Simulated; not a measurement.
# Molecular dynamics of ClF$_{2}$HSi

The input (input.yaml):

```yaml
crystal:
  periodic: [false, false, false]
  atoms:
    - { symbol: Si, position_ang: [-0.020856, 0.036697, 0.010037] }
    - { symbol: Cl, position_ang: [0.004637, -0.007869, 2.148691] }
    - { symbol: F, position_ang: [1.561775, -0.017095, -0.537243] }
    - { symbol: H, position_ang: [-0.717268, 1.243013, -0.499177] }
    - { symbol: F, position_ang: [-0.765488, -1.360746, -0.537508] }
basis:
  gaussian: { orbitals: "6-31G" }
hamiltonian:
  xc: r2scan
  dispersion: d4
md:
  timestep: 0.5
  n_steps: 150
  ensemble: nvt_nose_hoover
  temperature: 700.0
  initial_velocities: maxwell_boltzmann
  seed: 419749
  nose_hoover: { tau: 20.0, chain_length: 1 }
  masses: [{ species: H, mass: 2.014 }]
```

Command:

```bash
$ dft run input.yaml --threads 1 --pin off --max-ram 2048MiB --backend cpu --events-out ev --progress --plain --runs-dir out
```

It starts from a relaxed structure.

Output, in part (one step line in 3, the closing report, with atoms numbered from 0):

```
md step     0: t =     0.00 fs  T =   700.0 K  F+E_penalty+E_count = -25846.57662118 eV  E_kin = 0.271446 eV  conserved = -25846.30517518 eV  (25 SCF iters)
md step     3: t =     1.50 fs  T =   686.9 K  F+E_penalty+E_count = -25846.57151826 eV  E_kin = 0.266351 eV  conserved = -25846.30517241 eV  (22 SCF iters)
md step     6: t =     3.00 fs  T =   649.9 K  F+E_penalty+E_count = -25846.55712101 eV  E_kin = 0.252036 eV  conserved = -25846.30515823 eV  (23 SCF iters)
md step     9: t =     4.50 fs  T =   594.9 K  F+E_penalty+E_count = -25846.53547400 eV  E_kin = 0.230673 eV  conserved = -25846.30513604 eV  (22 SCF iters)
md step    12: t =     6.00 fs  T =   530.2 K  F+E_penalty+E_count = -25846.50976523 eV  E_kin = 0.205596 eV  conserved = -25846.30511080 eV  (22 SCF iters)
md step    15: t =     7.50 fs  T =   465.4 K  F+E_penalty+E_count = -25846.48354231 eV  E_kin = 0.180454 eV  conserved = -25846.30508900 eV  (21 SCF iters)
md step    18: t =     9.00 fs  T =   408.2 K  F+E_penalty+E_count = -25846.45981912 eV  E_kin = 0.158306 eV  conserved = -25846.30507517 eV  (20 SCF iters)
md step    21: t =    10.50 fs  T =   363.7 K  F+E_penalty+E_count = -25846.44047579 eV  E_kin = 0.141044 eV  conserved = -25846.30506967 eV  (20 SCF iters)
md step    24: t =    12.00 fs  T =   333.6 K  F+E_penalty+E_count = -25846.42619491 eV  E_kin = 0.129364 eV  conserved = -25846.30507008 eV  (22 SCF iters)
md step    27: t =    13.50 fs  T =   317.8 K  F+E_penalty+E_count = -25846.41689266 eV  E_kin = 0.123231 eV  conserved = -25846.30507164 eV  (21 SCF iters)
md step    30: t =    15.00 fs  T =   315.9 K  F+E_penalty+E_count = -25846.41232355 eV  E_kin = 0.122498 eV  conserved = -25846.30507212 eV  (21 SCF iters)
md step    33: t =    16.50 fs  T =   328.0 K  F+E_penalty+E_count = -25846.41234388 eV  E_kin = 0.127182 eV  conserved = -25846.30507484 eV  (21 SCF iters)
md step    36: t =    18.00 fs  T =   353.4 K  F+E_penalty+E_count = -25846.41649667 eV  E_kin = 0.137054 eV  conserved = -25846.30508491 eV  (21 SCF iters)
md step    39: t =    19.50 fs  T =   388.9 K  F+E_penalty+E_count = -25846.42321517 eV  E_kin = 0.150801 eV  conserved = -25846.30510513 eV  (21 SCF iters)
md step    42: t =    21.00 fs  T =   427.1 K  F+E_penalty+E_count = -25846.42951397 eV  E_kin = 0.165628 eV  conserved = -25846.30512819 eV  (21 SCF iters)
md step    45: t =    22.50 fs  T =   458.9 K  F+E_penalty+E_count = -25846.43181730 eV  E_kin = 0.177970 eV  conserved = -25846.30514296 eV  (21 SCF iters)
md step    48: t =    24.00 fs  T =   477.1 K  F+E_penalty+E_count = -25846.42753322 eV  E_kin = 0.185024 eV  conserved = -25846.30514040 eV  (21 SCF iters)
md step    51: t =    25.50 fs  T =   479.7 K  F+E_penalty+E_count = -25846.41624679 eV  E_kin = 0.186008 eV  conserved = -25846.30512168 eV  (21 SCF iters)
md step    54: t =    27.00 fs  T =   470.1 K  F+E_penalty+E_count = -25846.39969317 eV  E_kin = 0.182286 eV  conserved = -25846.30509667 eV  (22 SCF iters)
md step    57: t =    28.50 fs  T =   454.7 K  F+E_penalty+E_count = -25846.38060789 eV  E_kin = 0.176341 eV  conserved = -25846.30507690 eV  (21 SCF iters)
md step    60: t =    30.00 fs  T =   439.2 K  F+E_penalty+E_count = -25846.36119907 eV  E_kin = 0.170298 eV  conserved = -25846.30506834 eV  (22 SCF iters)
md step    63: t =    31.50 fs  T =   425.0 K  F+E_penalty+E_count = -25846.34208805 eV  E_kin = 0.164800 eV  conserved = -25846.30507061 eV  (21 SCF iters)
md step    66: t =    33.00 fs  T =   409.7 K  F+E_penalty+E_count = -25846.32227477 eV  E_kin = 0.158858 eV  conserved = -25846.30507540 eV  (21 SCF iters)
md step    69: t =    34.50 fs  T =   388.9 K  F+E_penalty+E_count = -25846.30022201 eV  E_kin = 0.150819 eV  conserved = -25846.30507106 eV  (21 SCF iters)
md step    72: t =    36.00 fs  T =   361.0 K  F+E_penalty+E_count = -25846.27548992 eV  E_kin = 0.139991 eV  conserved = -25846.30505097 eV  (21 SCF iters)
md step    75: t =    37.50 fs  T =   329.5 K  F+E_penalty+E_count = -25846.24974491 eV  E_kin = 0.127773 eV  conserved = -25846.30502097 eV  (20 SCF iters)
md step    78: t =    39.00 fs  T =   302.2 K  F+E_penalty+E_count = -25846.22609502 eV  E_kin = 0.117196 eV  conserved = -25846.30499810 eV  (20 SCF iters)
md step    81: t =    40.50 fs  T =   286.2 K  F+E_penalty+E_count = -25846.20702921 eV  E_kin = 0.111001 eV  conserved = -25846.30499284 eV  (21 SCF iters)
md step    84: t =    42.00 fs  T =   283.6 K  F+E_penalty+E_count = -25846.19283455 eV  E_kin = 0.109991 eV  conserved = -25846.30499994 eV  (21 SCF iters)
md step    87: t =    43.50 fs  T =   292.2 K  F+E_penalty+E_count = -25846.18205528 eV  E_kin = 0.113295 eV  conserved = -25846.30500313 eV  (21 SCF iters)
md step    90: t =    45.00 fs  T =   309.8 K  F+E_penalty+E_count = -25846.17340247 eV  E_kin = 0.120144 eV  conserved = -25846.30499291 eV  (21 SCF iters)
md step    93: t =    46.50 fs  T =   338.8 K  F+E_penalty+E_count = -25846.16716559 eV  E_kin = 0.131389 eV  conserved = -25846.30497341 eV  (22 SCF iters)
md step    96: t =    48.00 fs  T =   385.6 K  F+E_penalty+E_count = -25846.16499090 eV  E_kin = 0.149519 eV  conserved = -25846.30495556 eV  (22 SCF iters)
md step    99: t =    49.50 fs  T =   457.5 K  F+E_penalty+E_count = -25846.16846656 eV  E_kin = 0.177412 eV  conserved = -25846.30494983 eV  (22 SCF iters)
md step   102: t =    51.00 fs  T =   559.0 K  F+E_penalty+E_count = -25846.17761233 eV  E_kin = 0.216753 eV  conserved = -25846.30495821 eV  (22 SCF iters)
md step   105: t =    52.50 fs  T =   688.4 K  F+E_penalty+E_count = -25846.19017777 eV  E_kin = 0.266947 eV  conserved = -25846.30497402 eV  (26 SCF iters)
md step   108: t =    54.00 fs  T =   838.4 K  F+E_penalty+E_count = -25846.20217900 eV  E_kin = 0.325124 eV  conserved = -25846.30498290 eV  (24 SCF iters)
md step   111: t =    55.50 fs  T =   999.4 K  F+E_penalty+E_count = -25846.20973769 eV  E_kin = 0.387537 eV  conserved = -25846.30496943 eV  (23 SCF iters)
md step   114: t =    57.00 fs  T =  1165.2 K  F+E_penalty+E_count = -25846.21142939 eV  E_kin = 0.451850 eV  conserved = -25846.30492945 eV  (25 SCF iters)
md step   117: t =    58.50 fs  T =  1336.8 K  F+E_penalty+E_count = -25846.20921717 eV  E_kin = 0.518375 eV  conserved = -25846.30488227 eV  (28 SCF iters)
md step   120: t =    60.00 fs  T =  1516.9 K  F+E_penalty+E_count = -25846.20635801 eV  E_kin = 0.588212 eV  conserved = -25846.30485727 eV  (25 SCF iters)
md step   123: t =    61.50 fs  T =  1700.4 K  F+E_penalty+E_count = -25846.20374327 eV  E_kin = 0.659372 eV  conserved = -25846.30486206 eV  (26 SCF iters)
md step   126: t =    63.00 fs  T =  1869.5 K  F+E_penalty+E_count = -25846.19852390 eV  E_kin = 0.724959 eV  conserved = -25846.30487692 eV  (26 SCF iters)
md step   129: t =    64.50 fs  T =  2000.2 K  F+E_penalty+E_count = -25846.18644501 eV  E_kin = 0.775642 eV  conserved = -25846.30488049 eV  (23 SCF iters)
md step   132: t =    66.00 fs  T =  2072.6 K  F+E_penalty+E_count = -25846.16486662 eV  E_kin = 0.803726 eV  conserved = -25846.30487023 eV  (27 SCF iters)
md step   135: t =    67.50 fs  T =  2077.4 K  F+E_penalty+E_count = -25846.13376390 eV  E_kin = 0.805568 eV  conserved = -25846.30485117 eV  (27 SCF iters)
md step   138: t =    69.00 fs  T =  2016.9 K  F+E_penalty+E_count = -25846.09531534 eV  E_kin = 0.782123 eV  conserved = -25846.30482386 eV  (25 SCF iters)
md step   141: t =    70.50 fs  T =  1905.4 K  F+E_penalty+E_count = -25846.05371312 eV  E_kin = 0.738861 eV  conserved = -25846.30478464 eV  (25 SCF iters)
md step   144: t =    72.00 fs  T =  1767.1 K  F+E_penalty+E_count = -25846.01538517 eV  E_kin = 0.685233 eV  conserved = -25846.30473177 eV  (25 SCF iters)
md step   147: t =    73.50 fs  T =  1632.5 K  F+E_penalty+E_count = -25845.98865529 eV  E_kin = 0.633058 eV  conserved = -25846.30467592 eV  (23 SCF iters)
md step   150: t =    75.00 fs  T =  1530.8 K  F+E_penalty+E_count = -25845.98210069 eV  E_kin = 0.593626 eV  conserved = -25846.30463260 eV  (23 SCF iters)
Total energy: -25845.98211021 eV, -949.8223235144 hartree
Atom 0 at    -0.077124     0.055227     0.037268 Å, force    -0.437895     2.048475     0.395954 eV/Å
Atom 1 at     0.044716     0.002663     2.141422 Å, force    -0.340969     0.238138     0.407813 eV/Å
Atom 2 at     1.424665    -0.107450    -0.490348 Å, force     3.325571     0.171902    -0.616909 eV/Å
Atom 3 at    -0.628547     1.105662    -0.833316 Å, force    -0.535644     0.689010     0.584212 eV/Å
Atom 4 at    -0.629387    -1.302876    -0.575673 Å, force    -2.011062    -3.147525    -0.771070 eV/Å
Dipole moment:    -0.345832     0.468865    -0.025675 e Å
```

The run went to its last step. The conserved energy stayed within 0.11 meV per atom of its start (net change 0.11 meV per atom), so the integration is sound. The mean temperature of the second half is 58 % above the set value. A run of 0.075 ps of so small a system gives no equilibrium averages. Limits of this set-up: no polarisation functions.

The same pairs are bonded in the first frame and the last. Pairs count as bonded within 1.25 times the sum of covalent radii (0.12 Å more for H–H).

Last frame:

```xyz
5
Properties=species:S:1:pos:R:3
Si -0.077 0.055 0.037
Cl 0.045 0.003 2.141
F 1.425 -0.107 -0.490
H -0.628 1.106 -0.833
F -0.629 -1.303 -0.576
```

The run took 5.6 min on 1 thread of Arm Neoverse V2 (shared host), peak memory 0.1 GiB.
